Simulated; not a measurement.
A set of 12 reactions (group exchange), with CCSD(T)/CBS values in kJ/mol:

```
                                                                                                                                            reaction     ΔE
                                                                                 `FC([SiH3])[SiH2]S` + `[F][GeH3]` → `[F][GeH2][SiH2]S` + `FC[SiH3]`  -16.8
                                                                                          `O[CH2][GeH2][SiH3]` + `BC` → `B[CH2][GeH2][SiH3]` + CH₃OH  -34.3
                                                                                               `C/C=C(\F)CS` + `CO[SiH3]` → `CO[SiH2]CS` + `C/C=C\F`  -25.1
`CC[C@@]12[C@H]3[C@H]4[C@H]5[C@@H]1[Ti]4532([F])([O]C)[N](C)C` + SiH₄ → `C[O][Ti]1234([F])([N](C)C)[C@@H]5[C@H]1[C@H]2[C@@]3([SiH3])[C@@H]54` + `CC`  -31.7
                                                                                         `N[SiH2]C(N)[SiH3]` + `OBCl` → `N[SiH2]B(O)Cl` + `NC[SiH3]`   25.7
                                                                                    `[Cl][GeH2][SeH]` + `C[SiH2]N` → `C[SiH](N)[SeH]` + `[Cl][GeH3]`  -20.0
                                                                                                   `[ZnH][Br]` + `[F][GaH2]` → `[F][GaH][ZnH]` + HBr  113.1
                                                                             `C[SiH2]C1=C(F)C1` + `C[NH][SnH3]` → `C[SiH2][NH][SnH3]` + `CC1=C(F)C1`  -95.3
                                                                                                             `NB1CS1` + `CCNCN` → `CB1CS1` + `NCNCN`  113.1
                                                                          `C[Si]([AlH2])([SiH3])Cl` + `BB(C)C` → `BB(C)C[SiH3]` + `C[SiH]([AlH2])Cl`   -4.2
                                                                    `O[SiH](O)O[Si](O)(F)F` + `Cl[SiH2]Cl` → `O[SiH](O)[SiH](Cl)Cl` + `O[Si](O)(F)F`  155.2
                                                      `[AlH2][CH]1O[SiH2][SiH2]1` + `O=C[SiH2][SiH3]` → `O=C[SiH2][SiH2][AlH2]` + `C1O[SiH2][SiH2]1`  -17.1
```

Computed with an electronic-structure code on PBE0-D4/def2-TZVP structures; ΔE is electronic, products minus reactants. CBS: MP2 limit from def2 TZ/QZ plus the TZ coupled-cluster correction, frozen cores. This one scheme is used for every species. Double bonds are as drawn, so ΔE can hold a change between cis and trans. DFT in def2-TZVPP. B3LYP here is the variant with VWN-RPA as its local correlation; programs differ in this. Elements past krypton have def2 core potentials. For Br, Ga, Ge, Se, Sn, Ti outer-core shells are correlated without core-valence functions, which leaves a few kJ/mol of doubt a bond. Scalar relativity is left out up to krypton. One conformer a species, not always the lowest.

(1) Give the mean, mean absolute and largest difference (level minus CCSD(T)/CBS, kJ/mol) for: PBE-D4, r2SCAN-D4, PBE0-D4, ωB97X-V, ωB97M-V, PBE, PBE0, B3LYP, SCS-MP2/def2-TZVPP, CCSD(T)/def2-TZVPP, MP2/def2-QZVPP, SCS-MP2/def2-QZVPP, HF/CBS(def2), CCSD/CBS(def2). (Estimate.)

The largest T1 diagnostic in the set is 0.021, for `C[O][Ti]1234([F])([N](C)C)[C@@H]5[C@H]1[C@H]2[C@@]3([SiH3])[C@@H]54` (customary mark 0.02).

CCSD(T)/CBS is a level of theory with its own doubt, and the functionals carry their triple-zeta basis error, so these figures describe this set and don't rank the functionals.

## Answers

(1) The program gave:
| level | mean | mean absolute | largest |
| --- | --- | --- | --- |
| PBE-D4 | -4.0 | 8.3 | -30.2 |
| r2SCAN-D4 | -0.1 | 2.2 | 6.8 |
| PBE0-D4 | -2.6 | 4.9 | -18.1 |
| ωB97X-V | 0.9 | 2.4 | 6.5 |
| ωB97M-V | 1.3 | 2.1 | 5.8 |
| PBE | -4.1 | 9.8 | -29.6 |
| PBE0 | -2.7 | 6.1 | -17.4 |
| B3LYP | 0.1 | 5.4 | 10.8 |
| SCS-MP2/def2-TZVPP | 2.6 | 3.7 | 8.6 |
| CCSD(T)/def2-TZVPP | 0.6 | 1.6 | 2.6 |
| MP2/def2-QZVPP | 1.8 | 3.8 | 6.7 |
| SCS-MP2/def2-QZVPP | 2.4 | 3.5 | 8.2 |
| HF/CBS(def2) | 5.3 | 9.0 | 28.8 |
| CCSD/CBS(def2) | 0.4 | 1.6 | 3.8 |

Wall-clock times of runs on species here (2 to 32 atoms): PBE-D4/def2-TZVPP single point (48 runs), 0.55 to 6.5 s each on 2 to 11 threads, plus one NVIDIA H100 GPU for 6 of the runs; r2SCAN-D4/def2-TZVPP single point (48 runs), 1.1 to 9.5 s each on 2 to 11 threads, plus one NVIDIA H100 GPU for 6 of the runs; B97M-V/def2-TZVPP single point (31 runs), 1.4 to 19 s each on 2 to 11 threads, plus one NVIDIA H100 GPU for 2 of the runs; MP2/def2-QZVPP single point (38 runs), 3.1 to 44 s each on 2 to 11 threads, plus one NVIDIA H100 GPU for 6 of the runs; PBE0-D4/def2-TZVP relaxation (48 runs), 2 s to 5.1 min each on 2 to 11 threads, plus one NVIDIA H100 GPU for 6 of the runs; PBE0-D4/def2-TZVP vibrational analysis (28 runs), 3.5 s to 4 min each on 2 to 4 threads. They ran on various AMD EPYC, Arm Neoverse and Intel Xeon processors (where recorded). Some hosts and some GPUs were shared, so the times are rough. The program was a development build.
